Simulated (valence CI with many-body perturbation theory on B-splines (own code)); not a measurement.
## Sensitivity of CI+MBPT for Rf81+

Computed by configuration interaction combined with many-body perturbation theory (CI+MBPT): five valence electrons over a frozen Dirac-Fock core [Ar], a basis of 6 s, 6 p, 5 d, 5 f, 1 g functions for each j, with the one-electron correlation potential Σ1, the two-electron term Σ2, the three-electron term Σ3, Breit, model QED; selected CI, second order for the rest, scaled by the run's own slope (own B-spline code, finite nucleus).

No measured spectrum was set against this ion. As an estimate, large intervals hold to a few tenths of a per cent, small ones and those within an open d or f shell to about a per cent. The list stops below the first excitations out of the core. Only levels of the ground parity were solved; by the run's estimate the other parity begins above the list, which can be wrong where configurations are misplaced.

The reference run has the lowest level (3d3/2^4 3d5/2) J=5/2 and an ionisation energy of 11179.2 eV. Its largest variational space holds 9998 state functions.

Levels are named by their leading jj configuration (3d3/2^4 stands for four electrons in 3d with j = 3/2), which in mixed levels can hold well under half, so a name can repeat and another be missing. Letters in brackets count levels of one name in rising energy.

Changed runs:
A. size limit of the variational space 10000 → 1500; second order for the rest on → off
B. averaging of valence orbitals over low configurations on → off
C. Breit term on → off
D. highest l in the core sums 6 → 2 (bad on purpose)

Excitation energies of the reference run in cm⁻¹, and shifts in cm⁻¹:

```json
{"Level": "(3d3/2^3 3d5/2^2) J=5/2 [a]", "Reference": "2691920", "A": "+726", "B": "+59", "C": "+47352", "D": "+4947"}
{"Level": "(3d3/2^3 3d5/2^2) J=11/2", "Reference": "2806540", "A": "-1810", "B": "+54", "C": "+106705", "D": "+9730"}
{"Level": "(3d3/2^3 3d5/2^2) J=7/2 [a]", "Reference": "2814400", "A": "-60", "B": "+45", "C": "+67197", "D": "+5965"}
{"Level": "(3d3/2^3 3d5/2^2) J=3/2", "Reference": "2856000", "A": "-1324", "B": "+31", "C": "+42578", "D": "+3498"}
{"Level": "(3d3/2^3 3d5/2^2) J=9/2", "Reference": "2898480", "A": "-487", "B": "+41", "C": "+83359", "D": "+7665"}
{"Level": "(3d3/2^3 3d5/2^2) J=5/2 [b]", "Reference": "2962030", "A": "+1593", "B": "+26", "C": "+65736", "D": "+4582"}
{"Level": "(3d3/2^3 3d5/2^2) J=7/2 [b]", "Reference": "3009580", "A": "+270", "B": "+22", "C": "+67845", "D": "+6310"}
{"Level": "(3d3/2^3 3d5/2^2) J=1/2", "Reference": "3047210", "A": "-2826", "B": "+14", "C": "+48134", "D": "+3133"}
{"Level": "Ionisation energy (eV)", "Reference": "11179.2", "A": "-0.5", "B": "+0.016", "C": "+7.9", "D": "-1.3"}
```

Time and hardware: 5 timed runs behind this needed 19 to 28 s of wall time each (median 27 s), on one thread of AMD EPYC 7R43 (Zen 3). The hosts were shared with other jobs.
